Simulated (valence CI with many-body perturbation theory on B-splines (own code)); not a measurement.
Lr XXXIII in brief

Level of theory: relativistic CI+MBPT: three valence electrons over a frozen Dirac-Fock core [Xe] 4f14, radial functions for each j: 9 s, 9 p, 10 d, 8 f, 5 g, 3 h, 1 i, with the one-electron correlation potential Σ1 (screened to all orders), the two-electron term Σ2, the three-electron term Σ3, Breit, model QED; selected single and double excitations, second order for the rest (own B-spline code, finite nucleus).

No measured spectrum was set against this ion. As an estimate, large intervals hold to a few tenths of a per cent, small ones and those within an open d or f shell to about a per cent. Only levels of the ground parity were solved; by the run's estimate the other parity begins above the list, which can be wrong where configurations are misplaced.

Levels are named by their leading jj configuration (3d3/2^4 stands for four electrons in 3d with j = 3/2), which in mixed levels can hold well under half, so a name can repeat and another be missing.

Rates and lifetimes use the calculated energies. Strong lines usually hold to 10 to 20 %, long lifetimes can be off by a factor of two.

Problem. What is the ground level?

Solution. (5d3/2^3) J=3/2, composition 43 % 5d3 4F + 40 % 5d3 2D + 12 % 5d3 2P, g = 0.738.

Problem. How well does LS coupling describe the low levels?

Solution. Among the lowest 19 levels the leading LS term, summed over configurations, holds 57 % on average. For single configurations the figures are 57 % in LS and 99 % in jj coupling. Terms mix most in the J = 3/2 level at 183000 cm⁻¹, where the leading one holds 38 %.

Problem. What is the ionisation energy?

Solution. 1022.6 eV; NIST lists 1020 ± 4 eV (theoretical).

The calculation behind this needed 78 s of wall time on one thread of Arm Neoverse V1. The host was shared, so the time is rough.
